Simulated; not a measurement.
Reactions of `[SH][SnH3]`.

Isolated molecules relaxed with PBE0-D4/def2-TZVP; ΔE leaves out vibrations. CBS: MP2 limit from def2 TZ/QZ plus the TZ coupled-cluster correction, frozen cores. This one scheme is used for every species. Double bonds are as drawn, so ΔE can hold a change between cis and trans. def2 core potentials past Kr. For In, Se, Sn outer-core shells are correlated without core-valence functions, which leaves a few kJ/mol of doubt a bond. Scalar relativity is left out up to krypton. Each species was taken in one conformer, which may not be the lowest.

(1) Order these by ΔE at CCSD(T)/CBS, lowest first. (Best estimate.)
A. `[SH][SnH3]` + `CC/C=[CH]/[AlH2]` → `[AlH2]/[CH]=[CH]/[SnH3]` + `CCS`
B. `[SH][SnH3]` + `O[SiH2]OCS` → `[OH][SnH2][SH]` + `[SiH3]OCS`
C. `[SH][SnH3]` + `SCBCl` → `[SH][SnH2][Cl]` + `BCS`
D. `[SH][SnH3]` + `[CH3][In]([Cl])[SeH]` → `[SH][SnH2][SeH]` + `[CH3][InH][Cl]`
E. `[SH][SnH3]` + `CO[SiH2]P` → `[PH2][SnH2][SH]` + `CO[SiH3]`
F. `[SH][SnH3]` + `OCO` → `OC[O][SnH3]` + H₂S

Largest T1 diagnostic: 0.013, for `OC[O][SnH3]`.

Results:

(1) E (-5.0 kcal/mol), C (+1.1 kcal/mol), D (+8.0 kcal/mol), F (+12.2 kcal/mol), B (+22.5 kcal/mol), A (+24.7 kcal/mol).

Wall times of runs on species here (3 to 14 atoms): PBE0-D4/def2-TZVP relaxation (19 runs), 0.6 s to 2 min each; PBE0-D4/def2-TZVP vibrational analysis (13 runs), 2.9 s to 2.8 min each. They ran on 2 to 4 threads of various AMD EPYC, Arm Neoverse and Intel Xeon processors (where recorded). Some hosts were shared with other jobs. The program was a development build.
